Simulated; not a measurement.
The gradient vanishes at this geometry of CH6AlN, reached from a start meant as CH6AlN.

```xyz
9

C     -1.2412     0.3356    -0.0168
Al     1.6157    -0.2146    -0.1978
N     -0.0476    -0.3906     0.3978
H     -2.0049    -0.3301    -0.4288
H     -1.6906     0.8936     0.8096
H     -0.9789     1.0547    -0.7939
H     -0.2547    -1.0687     1.1202
H      1.8762     0.8586    -1.3238
H      2.7262    -1.1386     0.4335
```
Charge 0, spin multiplicity 1.

### Question
Minimum or saddle, according to frozen-core MP2/def2-TZVP, restricted?

### Answer
Minimum. Modes (cm⁻¹): 178, 220, 272, 543, 568, 621, 716, 803, 1089, 1146, 1156, 1395, 1478, 1517, 1545, 1986, 1990, 3042, 3108, 3149, 3578. Another start of this set ends 20.4 kcal/mol lower at this level (the intended structure, SMILES [CH3][AlH][NH2]; Cs).
